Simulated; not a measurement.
The inner images of a band of CH6BOSi (10 atoms, charge 1, multiplicity 1) are given out of order.

These are results of an electronic-structure code, RKS r2SCAN-D4/6-31G, not measurements.

Image 0:

```xyz
10
Properties=species:S:1:pos:R:3
C -1.037 1.664 -1.078
O -0.255 0.693 -0.866
B 0.577 -0.370 -0.572
Si 0.528 -1.217 1.298
H -2.031 1.453 -1.466
H -0.682 2.671 -0.861
H 1.281 -0.702 -1.473
H 0.295 -2.675 1.063
H -0.564 -0.570 2.091
H 1.887 -0.948 1.864
```

Image 6:

```xyz
10
Properties=species:S:1:pos:R:3
C -0.744 1.732 -0.986
O -0.682 0.526 -0.619
B 0.585 -0.210 -0.086
Si 0.115 -1.526 1.302
H -1.701 2.097 -1.352
H 0.137 2.378 -0.937
H 0.833 -1.090 -0.914
H 1.193 -2.363 1.918
H -1.250 -2.070 1.601
H 1.514 0.525 0.073
```

Q: Put them in order from the first end to the last, with their energies above the first end.
A.
```xyz
10
Properties=species:S:1:pos:R:3
C -0.857 1.663 -0.980
O -0.442 0.467 -1.000
B 0.351 -0.641 -0.698
Si 0.401 -1.218 1.246
H -1.822 1.877 -1.432
H -0.238 2.428 -0.510
H 1.083 -0.984 -1.569
H 1.028 -2.548 1.458
H -0.881 -0.953 1.965
H 1.377 -0.092 1.519
```
B.
```xyz
10
Properties=species:S:1:pos:R:3
C -0.932 1.719 -1.037
O -0.276 0.650 -0.884
B 0.467 -0.489 -0.633
Si 0.506 -1.224 1.284
H -1.978 1.648 -1.331
H -0.426 2.666 -0.862
H 1.033 -0.920 -1.588
H 0.761 -2.691 1.197
H -0.796 -0.880 1.937
H 1.642 -0.480 1.917
```
C.
```xyz
10
Properties=species:S:1:pos:R:3
C -0.771 1.675 -0.977
O -0.645 0.433 -0.801
B 0.605 -0.321 -0.228
Si 0.093 -1.543 1.244
H -1.692 2.027 -1.438
H 0.020 2.367 -0.674
H 1.059 -0.981 -1.130
H 1.120 -2.463 1.827
H -1.214 -1.653 1.972
H 1.425 0.459 0.205
```
D.
```xyz
10
Properties=species:S:1:pos:R:3
C -0.823 1.616 -0.947
O -0.507 0.395 -1.067
B 0.381 -0.639 -0.584
Si 0.201 -1.352 1.207
H -1.647 1.977 -1.558
H -0.273 2.264 -0.262
H 1.224 -0.971 -1.348
H 1.158 -2.400 1.635
H -0.845 -0.831 2.128
H 1.131 -0.059 0.796
```
E.
```xyz
10
Properties=species:S:1:pos:R:3
C -0.804 1.631 -0.958
O -0.582 0.390 -0.994
B 0.558 -0.443 -0.378
Si 0.078 -1.539 1.172
H -1.659 2.002 -1.519
H -0.159 2.304 -0.384
H 1.200 -0.942 -1.248
H 1.119 -2.447 1.744
H -1.001 -1.206 2.163
H 1.249 0.249 0.403
```

A: B (+0.01 eV), A (+0.14 eV), D (+0.51 eV), E (+0.36 eV), C (+0.27 eV).

The run took 8.5 min on 1 thread of Arm Neoverse V2, with other jobs on the host, peak memory 0.12 GiB.
